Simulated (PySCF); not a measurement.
C₂H₇FSi₃, SMILES F[SiH2]C#C[SiH2][SiH3]. Heavy atoms are numbered as in [F:1][SiH2:2][C:3]#[C:4][SiH2:5][SiH3:6]. Hydrogens are named by the atom that carries them.

Geometry: r2SCAN-D4/def2-SVP. This is a generated structure with no PubChem entry under its InChIKey; it may be hypothetical.

These are HF/def2-TZVP (PySCF) values and carry that method's errors.

ESP charges are fitted to the potential on shells at 1.4 to 2.0 van der Waals radii. Atomic charges (e), one atom of each kind:

| atom | ESP fit | Mulliken | meta-Löwdin |
|---|---|---|---|
| F1 | -0.30 | -0.42 | -0.56 |
| Si2 (SiH2) | 0.70 | 0.80 | 1.14 |
| C3 | -0.22 | -0.31 | -0.34 |
| C4 | -0.18 | -0.29 | -0.27 |
| Si5 (SiH2) | 0.35 | 0.37 | 0.53 |
| Si6 (SiH3) | 0.22 | 0.13 | 0.38 |
| H on Si2 | -0.10 | -0.05 | -0.14 |
| H on Si5 | -0.08 | -0.03 | -0.12 |
| H on Si6 | -0.06 | -0.03 | -0.12 |

Computed Mayer and Wiberg (Löwdin basis) orders of the bonds:
```tsv
bond	Mayer	Wiberg
F1–Si2	0.95	1.60
Si2–C3	0.91	1.16
C3–C4	2.70	2.84
C4–Si5	0.86	1.16
Si5–Si6	0.96	1.09
```
